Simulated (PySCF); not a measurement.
NaAt at M06-L

Computed with M06-L; Na def2-SVP, At def2-SVP with ECP60; scalar-relativistic core potentials (PySCF 2.14).

```
state                                            : ¹Σ⁺ (singlet), closed shell
bond length                                      : 2.858 Å
harmonic wavenumber                              : 219 cm⁻¹
force constant                                   : 0.583 mdyn/Å
rotational constant Be                           : 0.09959 cm⁻¹
anharmonicity ωexe                               : 0.724 cm⁻¹
vibration–rotation constant αe                   : 0.000542 cm⁻¹
well depth De to Na + At                         : 331 kJ/mol
dissociation energy D0                           : 330 kJ/mol
HOMO–LUMO gap                                    : 2.63 eV
bond order (Mayer)                               : 0.81
dipole moment (positive dipole means Na(−)At(+)) : -9.25 D
```

These are scalar-relativistic numbers at best; spin–orbit coupling would shift them, the dissociation energy most.
